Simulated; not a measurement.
Molecular dynamics of C$_{2}$H$_{9}$BFNOSi

Input file:

```yaml
crystal:
  periodic: [false, false, false]
  atoms:
    - { symbol: C, position_ang: [0.54662, -2.511666, -1.229149] }
    - { symbol: O, position_ang: [-0.372106, -1.978408, -0.236119] }
    - { symbol: Si, position_ang: [0.387011, -0.701418, 0.716699] }
    - { symbol: C, position_ang: [-0.891806, 0.780474, 0.891123] }
    - { symbol: "N", position_ang: [-0.717931, 1.800693, -0.216785] }
    - { symbol: B, position_ang: [-0.280309, 3.138355, -0.15729] }
    - { symbol: F, position_ang: [0.429547, 3.584409, 0.864216] }
    - { symbol: H, position_ang: [0.028947, -3.434019, -1.611257] }
    - { symbol: H, position_ang: [0.714046, -1.778337, -2.102168] }
    - { symbol: H, position_ang: [1.602134, -2.725343, -0.797576] }
    - { symbol: H, position_ang: [0.619179, -1.200395, 2.095657] }
    - { symbol: H, position_ang: [1.692315, -0.444019, 0.237074] }
    - { symbol: H, position_ang: [-1.91586, 0.424621, 0.798997] }
    - { symbol: H, position_ang: [-0.740342, 1.260444, 1.83984] }
    - { symbol: H, position_ang: [-0.872984, 1.377911, -1.164157] }
    - { symbol: H, position_ang: [-0.425136, 3.76342, -1.105471] }
basis:
  gaussian: { orbitals: STO-3G }
hamiltonian:
  xc: pbe
md:
  timestep: 0.5
  n_steps: 400
  ensemble: nvt_langevin
  temperature: 300.0
  initial_velocities: maxwell_boltzmann
  seed: 740118
  friction: 0.05
scf:
  lower_state_search: "off"
```

Command:

```bash
$ dft run input.yaml --threads 1 --pin off --max-ram 2048MiB --backend cpu --events-out ev --progress --plain --runs-dir out
```

It goes on from the last frame of an earlier run, with new velocities.

Output, in part (step lines, the closing report, with atoms numbered from 0):

```
md step     0: t =     0.00 fs  T =   281.2 K  F+E_penalty+E_count = -16802.92350454 eV  E_kin = 0.581670 eV  (15 SCF iters)
md step     1: t =     0.50 fs  T =   287.5 K  F+E_penalty+E_count = -16802.94121185 eV  E_kin = 0.594625 eV  (20 SCF iters)
md step     2: t =     1.00 fs  T =   284.8 K  F+E_penalty+E_count = -16802.96064552 eV  E_kin = 0.589067 eV  (19 SCF iters)
md step     3: t =     1.50 fs  T =   273.3 K  F+E_penalty+E_count = -16802.98548198 eV  E_kin = 0.565184 eV  (20 SCF iters)
md step     4: t =     2.00 fs  T =   235.7 K  F+E_penalty+E_count = -16803.00617878 eV  E_kin = 0.487435 eV  (20 SCF iters)
md step     5: t =     2.50 fs  T =   284.3 K  F+E_penalty+E_count = -16803.02019544 eV  E_kin = 0.587908 eV  (19 SCF iters)
md step     6: t =     3.00 fs  T =   262.9 K  F+E_penalty+E_count = -16803.02588953 eV  E_kin = 0.543764 eV  (19 SCF iters)
md step     7: t =     3.50 fs  T =   282.7 K  F+E_penalty+E_count = -16803.02654532 eV  E_kin = 0.584579 eV  (19 SCF iters)
[... lines left out ...]
md step   397: t =   198.50 fs  T =   256.9 K  F+E_penalty+E_count = -16803.02567825 eV  E_kin = 0.531329 eV  (20 SCF iters)
md step   398: t =   199.00 fs  T =   268.9 K  F+E_penalty+E_count = -16803.01646003 eV  E_kin = 0.556180 eV  (21 SCF iters)
md step   399: t =   199.50 fs  T =   268.9 K  F+E_penalty+E_count = -16803.01527629 eV  E_kin = 0.556143 eV  (21 SCF iters)
md step   400: t =   200.00 fs  T =   250.0 K  F+E_penalty+E_count = -16803.01946564 eV  E_kin = 0.516987 eV  (21 SCF iters)
Total energy: -16803.01949348 eV, -617.4995768897 hartree
Atom 0 at     0.516250    -2.099812    -1.777451 Å, force    -1.689812     1.177798    -0.437282 eV/Å
Atom 1 at    -0.159264    -2.302072    -0.428220 Å, force     0.465245    -0.055471    -1.532201 eV/Å
Atom 2 at     0.434458    -1.079935     0.655290 Å, force     0.831147    -0.075688    -1.030657 eV/Å
Atom 3 at    -0.563074     0.522084     0.756725 Å, force    -0.392815     1.209514     1.331256 eV/Å
Atom 4 at    -0.657811     1.600222    -0.283505 Å, force     0.640322    -0.067766     0.370366 eV/Å
Atom 5 at    -0.016913     2.878206    -0.235626 Å, force     0.906719    -1.392552     1.125156 eV/Å
Atom 6 at     0.967193     3.070448     0.663705 Å, force    -0.479247    -0.035141    -0.070229 eV/Å
Atom 7 at     0.183627    -2.933442    -2.476143 Å, force     0.083488     0.538929     0.704724 eV/Å
Atom 8 at     0.241598    -1.074815    -2.328009 Å, force     0.359843    -1.866606     1.170901 eV/Å
Atom 9 at     1.621554    -2.131704    -1.728865 Å, force     0.436126    -0.031307     0.171305 eV/Å
Atom 10 at     0.297734    -1.543849     2.026007 Å, force     0.129047    -0.330712     0.028301 eV/Å
Atom 11 at     1.845327    -0.821819     0.226176 Å, force    -0.629603     0.111489     0.593973 eV/Å
Atom 12 at    -1.603582     0.362077     1.158923 Å, force     0.397823    -0.428033    -0.412650 eV/Å
Atom 13 at    -0.059065     0.993533     1.639352 Å, force    -0.001386     0.209648    -0.267114 eV/Å
Atom 14 at    -1.342247     1.328246    -1.008445 Å, force    -0.539390     0.217354    -0.679395 eV/Å
Atom 15 at    -0.273043     3.710444    -0.973332 Å, force    -0.517507     0.818545    -1.066453 eV/Å
Dipole moment:    -0.018038    -0.219762     0.006658 e Å
```

The steps, from the saved trajectory:

```csv
time (fs),T (K),potential energy less start (eV)
0,281,0.000
6.5,216,0.024
13,281,0.013
19.5,276,0.226
26,342,0.226
32.5,342,0.013
39,269,-0.018
45.5,217,0.085
52,259,0.034
58.5,252,0.017
65,282,-0.022
71.5,387,0.035
78,337,0.160
84.5,420,-0.052
91,376,0.109
97.5,405,-0.071
104,419,0.008
110.5,337,0.156
117,259,0.112
123.5,324,-0.020
130,293,0.020
136.5,261,0.019
143,266,-0.026
149.5,211,-0.076
156,324,-0.147
162.5,230,-0.149
169,255,-0.088
175.5,339,0.047
182,356,-0.024
188.5,268,0.075
195,274,0.065
```

All steps were run. A run of 0.2 ps of so small a system gives no equilibrium averages. Limits of this set-up: minimal basis.

The same pairs are bonded in the first frame and the last. Pairs count as bonded within 1.25 times the sum of covalent radii (0.12 Å more for H–H).

Last frame:

```xyz
16
Properties=species:S:1:pos:R:3
C 0.516 -2.100 -1.778
O -0.159 -2.302 -0.428
Si 0.434 -1.080 0.655
C -0.563 0.522 0.757
N -0.658 1.600 -0.283
B -0.017 2.878 -0.236
F 0.967 3.070 0.664
H 0.184 -2.933 -2.476
H 0.242 -1.075 -2.328
H 1.622 -2.132 -1.729
H 0.298 -1.544 2.026
H 1.845 -0.822 0.226
H -1.604 0.362 1.159
H -0.059 0.994 1.639
H -1.342 1.328 -1.008
H -0.273 3.710 -0.973
```

The run took 11 min on 1 thread of Intel(R) Xeon(R) 6975P-C (Granite Rapids) (shared host), peak memory 0.11 GiB.
